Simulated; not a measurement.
Reactions of BGaH₄O (`[BH2][GaH][OH]`).

Isolated molecules relaxed with PBE0-D4/def2-TZVP; ΔE leaves out vibrations. CBS: MP2 limit from def2 TZ/QZ plus the TZ coupled-cluster correction, frozen cores. This one scheme is used for every species. Elements past krypton have def2 core potentials. For Br, Ga, I outer-core shells are correlated without core-valence functions, which leaves a few kJ/mol of doubt a bond. Scalar relativity is left out up to krypton. One conformer a species, not always the lowest. Close contacts that the SMILES don't draw, and that count in the energies: Br···B 2.32 Å in `BCBr`.

Problem. Order these by ΔE at CCSD(T)/CBS, lowest first. (Best estimate.)
A. `[BH2][GaH][OH]` + `CCF` → `[BH2][GaH][CH2]CF` + H₂O
B. `[BH2][GaH][OH]` + `N[SiH]1CN1` → `BN[SiH]1CN1` + `[OH][GaH2]`
C. `[BH2][GaH][OH]` + `[AlH2][CH2]CBr` → `[OH][GaH][CH2][AlH2]` + `BCBr`
D. `[BH2][GaH][OH]` + `F[SiH2]N[SiH3]` → `BN([SiH3])[SiH2]F` + `[OH][GaH2]`
E. `[BH2][GaH][OH]` + `CO[SiH2]F` → `[OH][GaH][SiH2]F` + `BOC`
F. `[BH2][GaH][OH]` + `CB[SiH2]S` → `BS[SiH2]BC` + `[OH][GaH2]`
G. `[BH2][GaH][OH]` + `F[C@H]1[SiH2][C@@H]1F` → `B[SiH]1[C@@H](F)[C@@H]1F` + `[OH][GaH2]`
H. `[BH2][GaH][OH]` + `CC[O][AlH][I]` → `[BH2][GaH][O]CC` + `[OH][AlH][I]`

Solution. B (-152.4 kJ/mol), D (-134.1 kJ/mol), F (-108.6 kJ/mol), C (-99.5 kJ/mol), E (-57.9 kJ/mol), G (-15.8 kJ/mol), H (-2.0 kJ/mol), A (+69.5 kJ/mol).

Largest T1 diagnostic: 0.016, for `B[SiH]1[C@@H](F)[C@@H]1F`.

Wall times of runs on species here (3 to 13 atoms): PBE0-D4/def2-TZVP relaxation (22 runs), 0.8 s to 2 min each on 2 to 4 threads, plus one NVIDIA H100 GPU for 2 of the runs; PBE0-D4/def2-TZVP vibrational analysis (13 runs), 0.8 s to 3.2 min each on 2 to 4 threads, plus one NVIDIA H100 GPU for one of the runs. They ran on various AMD EPYC, Arm Neoverse and Intel Xeon processors (where recorded). Some hosts and some GPUs were shared, so the times are rough. The program was a development build.
